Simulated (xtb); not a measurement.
cyclobutene (C4H6), SMILES C1C=CC1. All values are semi-empirical tight-binding results from xtb (GFN2-xTB unless named), good for trends rather than for accurate numbers. Coordinates come from a GFN2-xTB optimisation.

```
Item                                              Result
-----------------------------------------  -------------
point group as xtb finds it                          C2v
orbital gap                                      5.17 eV
dipole moment                                     0.41 D
zero-point energy                          53.4 kcal/mol
G − E(el) at 298.15 K (modified RRHO)      37.8 kcal/mol
static polarisability (D4 model)              45.5 bohr³
solvation energy, GFN2-xTB/ALPB(water)     -0.2 kcal/mol
solvation energy, GFN2-xTB/ALPB(methanol)  -2.8 kcal/mol
```

Computed IR lines (harmonic; lines under 4 % of the strongest left out, lines within 3 cm⁻¹ merged):
ν (cm⁻¹): 696 (m), 964 (w), 1198 (w), 2997 (vs), 3001 (vs), 3109 (m), 3128 (s) (against the strongest line: vs over 80 %, s over 45 %, m over 15 %, w over 4 %, vw less)
